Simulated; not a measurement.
Reactions of `[OH][GeH2][SiH2]S`.

Gas-phase electronic energies from the program, PBE0-D4/def2-TZVP geometries. CBS: MP2 limit from def2 TZ/QZ plus the TZ coupled-cluster correction, frozen cores. This one scheme is used for every species. Open shells (•) are unrestricted, without spin–orbit coupling. For Ge outer-core shells are correlated without core-valence functions, which leaves a few kJ/mol of doubt a bond. Scalar relativity is left out up to krypton. One conformer a species, not always the lowest.

Q: Order these by ΔE at CCSD(T)/CBS, lowest first. (Best estimate.)
A. `[OH][GeH2][SiH2]S` + `COBF` → `[OH][GeH2][SiH3]` + `COB(F)S`
B. `[OH][GeH2][SiH2]S` + H₂ → `[OH][GeH2][SiH3]` + H₂S
C. `[OH][GeH2][SiH2]S` → `[OH][GeH3]` + `[SiH]S`
D. `[OH][GeH2][SiH2]S` → `[OH][GeH]` + `[SiH3]S`
E. `[OH][GeH2][SiH2]S` → `[OH][GeH2]`• + `[SiH2]S`•
F. `[OH][GeH2][SiH2]S` + H₂O → `O[SiH2][GeH2][OH]` + H₂S
G. `[OH][GeH2][SiH2]S` → `O[SiH2][GeH2][SH]`

A: G (-11.3 kcal/mol), F (-3.3 kcal/mol), A (+1.1 kcal/mol), B (+9.9 kcal/mol), D (+27.8 kcal/mol), C (+43.1 kcal/mol), E (+76.1 kcal/mol).

Largest T1 diagnostic: 0.016, for `[SiH]S`.

Wall-clock times of runs on species here: PBE0-D4/def2-TZVP vibrational analysis (12 runs), 0.15 s to 1.7 min each. They ran on 2 to 4 threads of various AMD EPYC, Arm Neoverse and Intel Xeon processors (where recorded). Some shared hosts; development build.
